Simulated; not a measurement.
Results of a calculation; reference values are marked as such.
All-electron atom: Pa in [Rn] 5f1 6d1 7s2 7p1 (not the ground configuration).

Level of theory: scalar-relativistic Kohn-Sham, PBE, spin-polarised, spherical densities, point nucleus; open shells are filled with parallel spins first (spin-orbit coupling, left out, can overturn this in heavy ions) (a radial shooting solver on a logarithmic mesh with Libxc functionals).

Energy parts (hartree):
part                       energy
total                 -27205.8115
kinetic                31893.6703
electron-nucleus      -68761.3029
Hartree                10124.1762
exchange-correlation    -462.3550

Orbitals (lengths in bohr, moments of r in powers of bohr; r(max) is where P^2 peaks; r(90%) holds 90 % of the orbital's charge):
| orbital | occ. | eigenvalue (hartree) | r(max) | <r^2> | <r> | r(90%) |
|---|---|---|---|---|---|---|
| 1s up | 1 | -4154.927 | 0.008273 | 0.0002694 | 0.01386 | 0.0256 |
| 1s down | 1 | -4154.926 | 0.008273 | 0.0002694 | 0.01386 | 0.0256 |
| 2s up | 1 | -773.8061 | 0.04908 | 0.004033 | 0.05821 | 0.0909 |
| 2s down | 1 | -773.8054 | 0.04908 | 0.004033 | 0.05821 | 0.0909 |
| 2p up | 3 | -644.8585 | 0.04184 | 0.003591 | 0.05413 | 0.0885 |
| 2p down | 3 | -644.8579 | 0.04184 | 0.003591 | 0.05413 | 0.0885 |
| 3s up | 1 | -194.8115 | 0.1388 | 0.02584 | 0.1502 | 0.221 |
| 3s down | 1 | -194.8081 | 0.1388 | 0.02584 | 0.1502 | 0.221 |
| 3p up | 3 | -158.9340 | 0.1414 | 0.02763 | 0.1543 | 0.231 |
| 3p down | 3 | -158.9305 | 0.1414 | 0.02763 | 0.1543 | 0.231 |
| 3d up | 5 | -127.3910 | 0.1156 | 0.02299 | 0.1403 | 0.217 |
| 3d down | 5 | -127.3880 | 0.1156 | 0.02299 | 0.1403 | 0.217 |
| 4s up | 1 | -49.46165 | 0.3095 | 0.1197 | 0.3258 | 0.466 |
| 4s down | 1 | -49.45897 | 0.3095 | 0.1197 | 0.3258 | 0.466 |
| 4p up | 3 | -37.74271 | 0.3304 | 0.1395 | 0.3506 | 0.506 |
| 4p down | 3 | -37.74043 | 0.3304 | 0.1395 | 0.3506 | 0.506 |
| 4d up | 5 | -25.80307 | 0.3337 | 0.1526 | 0.3642 | 0.539 |
| 4d down | 5 | -25.80054 | 0.3337 | 0.1526 | 0.3642 | 0.539 |
| 4f up | 7 | -13.08412 | 0.2908 | 0.1539 | 0.3622 | 0.562 |
| 4f down | 7 | -13.08041 | 0.2908 | 0.1538 | 0.3622 | 0.562 |
| 5s up | 1 | -11.09142 | 0.6460 | 0.5191 | 0.6817 | 0.962 |
| 5s down | 1 | -11.07877 | 0.6459 | 0.5186 | 0.6813 | 0.961 |
| 5p up | 3 | -7.49761 | 0.7178 | 0.6605 | 0.7674 | 1.09 |
| 5p down | 3 | -7.48111 | 0.7176 | 0.6596 | 0.7669 | 1.09 |
| 5d up | 5 | -3.67537 | 0.8144 | 0.9272 | 0.9038 | 1.32 |
| 5d down | 5 | -3.65422 | 0.8138 | 0.9251 | 0.9028 | 1.31 |
| 6s up | 1 | -1.88240 | 1.375 | 2.477 | 1.490 | 2.11 |
| 6s down | 1 | -1.85159 | 1.374 | 2.473 | 1.489 | 2.11 |
| 6p up | 3 | -0.99692 | 1.631 | 3.700 | 1.816 | 2.61 |
| 6p down | 3 | -0.96462 | 1.629 | 3.696 | 1.814 | 2.60 |
| 5f up | 1 | -0.29109 | 1.092 | 2.621 | 1.463 | 2.35 |
| 5f down | 0 | -0.26183 | 1.089 | 2.603 | 1.458 | 2.34 |
| 7s up | 1 | -0.22349 | 3.347 | 16.19 | 3.798 | 5.48 |
| 7s down | 1 | -0.19280 | 3.348 | 16.54 | 3.834 | 5.56 |
| 6d up | 1 | -0.19038 | 2.292 | 9.633 | 2.875 | 4.40 |
| 6d down | 0 | -0.15812 | 2.293 | 9.784 | 2.893 | 4.44 |
| 7p up | 1 | -0.08433 | 4.501 | 31.56 | 5.274 | 7.76 |
| 7p down | 0 | -0.05840 | 4.592 | 33.89 | 5.456 | 8.07 |

The highest occupied level is 7p up at -2.295 eV. The configuration is held as typed, so some empty levels lie below it. The density falls to 0.001 e/bohr^3 at r = 5.67 bohr. Spin moment in Bohr magnetons: 3. Summed over all electrons, <r^2> = 123.2 bohr^2, which gives a Langevin (diamagnetic) susceptibility term of -97.6 x 10^-6 cm^3/mol.

The run behind this took 0.49 s on one thread (processor not recorded).
